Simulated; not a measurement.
Species: CH3Br2Ge (charge 0, doublet). It need not be the lowest isomer of its formula. 
Coordinates optimised at B3LYP-D3(BJ)/def2-TZVP:
```
C
H 1 1.0880
H 1 1.0880 2 110.90
H 1 1.0895 2 110.48 3 122.84
Ge 1 1.9871 2 108.91 4 117.32
Br 5 2.3512 1 107.27 2 -177.64
Br 5 2.3512 1 107.27 2 -61.29
```
Charge 0, spin multiplicity 2.

Basis-set convergence of Hartree-Fock and CCSD correlation energies (hartree) with the program. Cores are frozen in the correlated levels unless marked. Open shells are spin-unrestricted. No spin-orbit coupling. Frozen are the shells of the preceding noble gas and the d and f shells that filled before the atom's block. No relativistic terms.

```csv
basis,functions,E(HF),"E(corr, CCSD)"
def2-SVP,125,-7258.96949,-0.49949
def2-TZVPP,217,-7259.91357,-0.63602
def2-QZVPP,414,-7260.05556,-0.68443
```

Extrapolating the two largest sets (X = 3 and 4) as X^-3: E(corr) = (64·(-0.68443) - 27·(-0.63602))/37 = -0.7198 Eh, an estimate of the basis-set limit. The largest set recovers 95.1 % of it, the smallest 69.4 %.
